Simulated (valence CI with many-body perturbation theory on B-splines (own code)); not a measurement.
**E1 transitions of Db XCIX**

Calculated by configuration interaction combined with many-body perturbation theory (CI+MBPT): five valence electrons over a frozen Dirac-Fock core [He], radial functions for each j: 9 s, 9 p, 8 d, 6 f, 3 g, 1 h, with the one-electron correlation potential Σ1, the two-electron term Σ2, the three-electron term Σ3, Breit, model QED; selected CI, second order for the rest (own B-spline code, finite nucleus).

The last digits are not significant, and no measured levels were compared; by estimate large intervals hold to a few tenths of a per cent, small ones and those within an open d or f shell to about a per cent. Among the levels kept, up to 1500 cm⁻¹ of a level comes from second order outside the variational space, and about a tenth of that is noise between levels of different J, which matters for small intervals.

Lines 201 to 250 of 263 in falling wavelength, among levels below 230150 × 10³ cm⁻¹, chosen from the strongest by gf and those to the six lowest levels. Wavelengths and rates use the calculated energies. Electric multipoles are in the length gauge, E1 and E2 with the static RPA response of the core. Weak lines are less certain than strong ones. Lines between different terms over intervals too small for the method are left out, as are lines whose strength nearly cancels. The highest levels of a list are the least certain.

Levels are named by their leading jj configuration (3d3/2^4 stands for four electrons in 3d with j = 3/2), which in mixed levels can hold well under half, so a name can repeat and another be missing. Letters in brackets count levels of one name in rising energy.

| λ vac (Å) | Upper | Lower | A (s⁻¹) | S (a.u.) with core polarisation | S without |
| --- | --- | --- | --- | --- | --- |
| 0.6254 | (2s^2 2p1/2 2p3/2 3d3/2) J=3/2 [b] | (2s^2 2p1/2 2p3/2^2) J=5/2 | 9.69e+14 | 4.68e-04 | 4.68e-04 |
| 0.6251 | (2s^2 2p1/2 2p3/2 3d3/2) J=5/2 [b] | (2s^2 2p1/2 2p3/2^2) J=3/2 | 3.33e+14 | 2.41e-04 | 2.41e-04 |
| 0.6249 | (2s^2 2p1/2 2p3/2 3d3/2) J=3/2 [b] | (2s^2 2p1/2 2p3/2^2) J=3/2 | 4.39e+13 | 2.12e-05 | 2.12e-05 |
| 0.6244 | (2s^2 2p1/2 2p3/2 3d3/2) J=1/2 [b] | (2s^2 2p1/2 2p3/2^2) J=3/2 | 4.37e+14 | 1.05e-04 | 1.05e-04 |
| 0.6233 | (2s 2p1/2^2 2p3/2 3d3/2) J=3/2 [b] | (2s 2p1/2^2 2p3/2^2) J=5/2 | 1.41e+14 | 6.72e-05 | 6.72e-05 |
| 0.6232 | (2s 2p1/2^2 2p3/2 3d3/2) J=5/2 [b] | (2s 2p1/2^2 2p3/2^2) J=5/2 | 2.01e+14 | 1.44e-04 | 1.44e-04 |
| 0.6171 | (2s 2p1/2^2 2p3/2 3p3/2) J=3/2 [a] | (2s^2 2p1/2 2p3/2^2) J=1/2 | 2.06e+12 | 9.56e-07 | 9.56e-07 |
| 0.6158 | (2s 2p1/2^2 2p3/2 3p3/2) J=1/2 [a] | (2s^2 2p1/2 2p3/2^2) J=1/2 | 2.84e+12 | 6.54e-07 | 6.54e-07 |
| 0.6146 | (2s 2p1/2^2 2p3/2 3p3/2) J=7/2 | (2s^2 2p1/2 2p3/2^2) J=5/2 | 4.35e+12 | 3.99e-06 | 3.99e-06 |
| 0.6142 | (2s^2 2p1/2 2p3/2 3d5/2) J=3/2 [a] | (2s^2 2p1/2 2p3/2^2) J=1/2 | 7.83e+13 | 3.58e-05 | 3.58e-05 |
| 0.6140 | (2s 2p1/2^2 2p3/2 3p3/2) J=3/2 [a] | (2s^2 2p1/2 2p3/2^2) J=5/2 | 1.03e+13 | 4.71e-06 | 4.71e-06 |
| 0.6135 | (2s 2p1/2^2 2p3/2 3p3/2) J=3/2 [a] | (2s^2 2p1/2 2p3/2^2) J=3/2 | 3.86e+13 | 1.76e-05 | 1.76e-05 |
| 0.6131 | (2s 2p1/2^2 2p3/2 3p3/2) J=5/2 [a] | (2s^2 2p1/2 2p3/2^2) J=5/2 | 3.28e+13 | 2.24e-05 | 2.24e-05 |
| 0.6128 | (2s^2 2p1/2 2p3/2 3d5/2) J=1/2 | (2s^2 2p1/2 2p3/2^2) J=1/2 | 5.61e+15 | 1.27e-03 | 1.27e-03 |
| 0.6128 | (2s^2 2p1/2 2p3/2 3d5/2) J=3/2 [b] | (2s^2 2p1/2 2p3/2^2) J=1/2 | 6.13e+15 | 2.79e-03 | 2.79e-03 |
| 0.6126 | (2s 2p1/2^2 2p3/2 3p3/2) J=5/2 [a] | (2s^2 2p1/2 2p3/2^2) J=3/2 | 1.14e+14 | 7.75e-05 | 7.75e-05 |
| 0.6124 | (2s^2 2p1/2^2 3d5/2) J=5/2 | (2s^2 2p1/2^2 2p3/2) J=3/2 | 6.31e+15 | 4.29e-03 | 4.29e-03 |
| 0.6117 | (2s^2 2p1/2 2p3/2 3d5/2) J=7/2 [a] | (2s^2 2p1/2 2p3/2^2) J=5/2 | 9.42e+13 | 8.51e-05 | 8.51e-05 |
| 0.6117 | (2s 2p1/2^2 2p3/2 3p3/2) J=3/2 [b] | (2s^2 2p1/2 2p3/2^2) J=1/2 | 1.19e+14 | 5.40e-05 | 5.40e-05 |
| 0.6113 | (2s 2p1/2^2 2p3/2 3p3/2) J=1/2 [b] | (2s^2 2p1/2 2p3/2^2) J=1/2 | 8.08e+14 | 1.82e-04 | 1.82e-04 |
| 0.6111 | (2s^2 2p1/2 2p3/2 3d5/2) J=3/2 [a] | (2s^2 2p1/2 2p3/2^2) J=5/2 | 3.39e+14 | 1.53e-04 | 1.53e-04 |
| 0.6111 | (2s^2 2p1/2 2p3/2 3d5/2) J=5/2 [a] | (2s^2 2p1/2 2p3/2^2) J=5/2 | 2.98e+15 | 2.01e-03 | 2.01e-03 |
| 0.6107 | (2s^2 2p1/2 2p3/2 3d5/2) J=3/2 [a] | (2s^2 2p1/2 2p3/2^2) J=3/2 | 4.05e+15 | 1.82e-03 | 1.82e-03 |
| 0.6106 | (2s^2 2p1/2 2p3/2 3d5/2) J=5/2 [a] | (2s^2 2p1/2 2p3/2^2) J=3/2 | 2.03e+15 | 1.37e-03 | 1.37e-03 |
| 0.6106 | (2s^2 2p1/2 2p3/2 3d5/2) J=5/2 [b] | (2s^2 2p1/2 2p3/2^2) J=5/2 | 1.69e+15 | 1.14e-03 | 1.14e-03 |
| 0.6103 | (2s^2 2p1/2 2p3/2 3d5/2) J=7/2 [b] | (2s^2 2p1/2 2p3/2^2) J=5/2 | 1.01e+16 | 9.09e-03 | 9.09e-03 |
| 0.6101 | (2s^2 2p1/2 2p3/2 3d5/2) J=5/2 [b] | (2s^2 2p1/2 2p3/2^2) J=3/2 | 6.95e+15 | 4.67e-03 | 4.67e-03 |
| 0.6097 | (2s^2 2p1/2 2p3/2 3d5/2) J=3/2 [b] | (2s^2 2p1/2 2p3/2^2) J=5/2 | 6.22e+14 | 2.78e-04 | 2.79e-04 |
| 0.6095 | (2s 2p1/2^2 2p3/2 3p3/2) J=5/2 [b] | (2s^2 2p1/2 2p3/2^2) J=5/2 | 2.44e+14 | 1.64e-04 | 1.64e-04 |
| 0.6093 | (2s^2 2p1/2 2p3/2 3d5/2) J=1/2 | (2s^2 2p1/2 2p3/2^2) J=3/2 | 5.33e+14 | 1.19e-04 | 1.19e-04 |
| 0.6093 | (2s^2 2p1/2 2p3/2 3d5/2) J=3/2 [b] | (2s^2 2p1/2 2p3/2^2) J=3/2 | 3.92e+12 | 1.75e-06 | 1.75e-06 |
| 0.6091 | (2s 2p1/2^2 2p3/2 3p3/2) J=5/2 [b] | (2s^2 2p1/2 2p3/2^2) J=3/2 | 8.42e+14 | 5.63e-04 | 5.64e-04 |
| 0.6086 | (2s 2p1/2^2 2p3/2 3p3/2) J=3/2 [b] | (2s^2 2p1/2 2p3/2^2) J=5/2 | 4.57e+13 | 2.04e-05 | 2.04e-05 |
| 0.6082 | (2s 2p1/2^2 2p3/2 3p3/2) J=3/2 [b] | (2s^2 2p1/2 2p3/2^2) J=3/2 | 7.67e+13 | 3.41e-05 | 3.41e-05 |
| 0.6079 | (2s 2p1/2^2 2p3/2 3p3/2) J=1/2 [b] | (2s^2 2p1/2 2p3/2^2) J=3/2 | 7.76e+13 | 1.72e-05 | 1.72e-05 |
| 0.4969 | (2s^2 2p1/2 2p3/2 3s) J=3/2 [a] | (2s^2 2p1/2^2 2p3/2) J=3/2 | 1.09e+14 | 2.65e-05 | 2.64e-05 |
| 0.4967 | (2s^2 2p1/2 2p3/2 3s) J=5/2 | (2s^2 2p1/2^2 2p3/2) J=3/2 | 2.33e+14 | 8.44e-05 | 8.42e-05 |
| 0.4966 | (2s^2 2p1/2 2p3/2 3s) J=1/2 | (2s^2 2p1/2^2 2p3/2) J=3/2 | 2.21e+14 | 2.67e-05 | 2.66e-05 |
| 0.4964 | (2s^2 2p1/2 2p3/2 3s) J=3/2 [b] | (2s^2 2p1/2^2 2p3/2) J=3/2 | 1.38e+14 | 3.33e-05 | 3.32e-05 |
| 0.4858 | (2s^2 2p1/2^2 4s) J=1/2 | (2s^2 2p1/2^2 2p3/2) J=3/2 | 6.34e+14 | 7.17e-05 | 7.17e-05 |
| 0.4826 | (2s 2p1/2^2 2p3/2 3p1/2) J=5/2 | (2s^2 2p1/2^2 2p3/2) J=3/2 | 2.64e+15 | 8.77e-04 | 8.77e-04 |
| 0.4825 | (2s 2p1/2^2 2p3/2 3p1/2) J=3/2 [a] | (2s^2 2p1/2^2 2p3/2) J=3/2 | 1.04e+15 | 2.31e-04 | 2.30e-04 |
| 0.4797 | (2s 2p1/2^2 2p3/2 3p1/2) J=3/2 [b] | (2s^2 2p1/2^2 2p3/2) J=3/2 | 1.63e+15 | 3.56e-04 | 3.56e-04 |
| 0.4797 | (2s 2p1/2^2 2p3/2 3p1/2) J=1/2 | (2s^2 2p1/2^2 2p3/2) J=3/2 | 2.54e+15 | 2.77e-04 | 2.77e-04 |
| 0.4661 | (2s^2 2p1/2^2 4d3/2) J=3/2 | (2s^2 2p1/2^2 2p3/2) J=3/2 | 3.16e+14 | 6.32e-05 | 6.32e-05 |
| 0.4624 | (2s^2 2p1/2^2 4d5/2) J=5/2 | (2s^2 2p1/2^2 2p3/2) J=3/2 | 1.96e+15 | 5.75e-04 | 5.76e-04 |
| 0.4494 | (2s^2 2p1/2 2p3/2 3d3/2) J=5/2 [a] | (2s^2 2p1/2^2 2p3/2) J=3/2 | 6.59e+13 | 1.77e-05 | 1.77e-05 |
| 0.4494 | (2s^2 2p1/2 2p3/2 3d3/2) J=3/2 [a] | (2s^2 2p1/2^2 2p3/2) J=3/2 | 1.53e+15 | 2.73e-04 | 2.73e-04 |
| 0.4491 | (2s^2 2p1/2 2p3/2 3d3/2) J=1/2 [a] | (2s^2 2p1/2^2 2p3/2) J=3/2 | 6.04e+14 | 5.40e-05 | 5.40e-05 |
| 0.4489 | (2s^2 2p1/2 2p3/2 3d3/2) J=5/2 [b] | (2s^2 2p1/2^2 2p3/2) J=3/2 | 9.17e+15 | 2.46e-03 | 2.46e-03 |

Cost: the calculation behind this took 2.8 min of wall time on one thread of Arm Neoverse V1. The host was shared, so the time is rough.
